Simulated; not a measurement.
## A family of molecules: the atomisation energy (no zero-point term)

Gas-phase molecules, one atom swapped for its congeners: BH(CH3)2(PH3); AlH(CH3)2(PH3); InH(CH3)2(PH3). The Ga member is missing. All are singlets with charge 0.

Shapes, held fixed at every level: PBE0-D4/def2-TZVP. Programs: an electronic-structure code. Values in eV.

```json
{"level": "BHLYP-D4/def2-TZVPP", "BH(CH3)2(PH3)": "49.22", "AlH(CH3)2(PH3)": "46.21", "InH(CH3)2(PH3)": "43.84"}
{"level": "PBE0-D4/def2-TZVPP", "BH(CH3)2(PH3)": "49.98", "AlH(CH3)2(PH3)": "46.59", "InH(CH3)2(PH3)": "44.30"}
{"level": "r2SCAN0-D4/def2-TZVPP", "BH(CH3)2(PH3)": "49.68", "AlH(CH3)2(PH3)": "46.52", "InH(CH3)2(PH3)": "44.17"}
{"level": "wB97X-V/def2-TZVPP", "BH(CH3)2(PH3)": "50.05", "AlH(CH3)2(PH3)": "47.05", "InH(CH3)2(PH3)": "44.83"}
{"level": "MP2/def2-TZVPP", "BH(CH3)2(PH3)": "48.64", "AlH(CH3)2(PH3)": "45.45", "InH(CH3)2(PH3)": "43.26"}
{"level": "CCSD/def2-TZVPP", "BH(CH3)2(PH3)": "48.16", "AlH(CH3)2(PH3)": "45.29", "InH(CH3)2(PH3)": "43.20"}
{"level": "CCSD(T)/def2-TZVPP", "BH(CH3)2(PH3)": "48.66", "AlH(CH3)2(PH3)": "45.73", "InH(CH3)2(PH3)": "43.67"}
```

At CCSD(T)/def2-TZVPP the atomisation energy falls at every step, from 48.66 to 43.67 eV. Every level shows the same order. For atoms past krypton def2 sets carry core potentials with scalar relativity. Outer-core shells of In are correlated, in sets that cover them unevenly. Spin-orbit coupling, which grows down the group, is left out (summed over each molecule's free atoms 0.01, 0.02, 0.19 eV). Coupled cluster in double- or triple-zeta sets underbinds by a few per cent against its basis-set limit. CCSD also lacks the triples, which bind further.

Wall time of the runs with 14 atoms in the input: PBE0-D4/def2-TZVPP single point (3 runs), 3.4 to 7 s each; BHLYP-D4/def2-TZVPP single point (3 runs), 3.4 to 7.5 s each; r2SCAN0-D4/def2-TZVPP single point (3 runs), 5.5 to 11 s each; wB97X-V/def2-TZVPP single point (3 runs), 9 to 19 s each; CCSD(T)/def2-TZVPP single point (3 runs), 2.7 to 11 min each. They ran on 4 threads of Arm Neoverse N1 or Arm Neoverse V1. The times give a sense of scale, and aren't a controlled comparison. The hosts were shared with other jobs. The program was a development build.
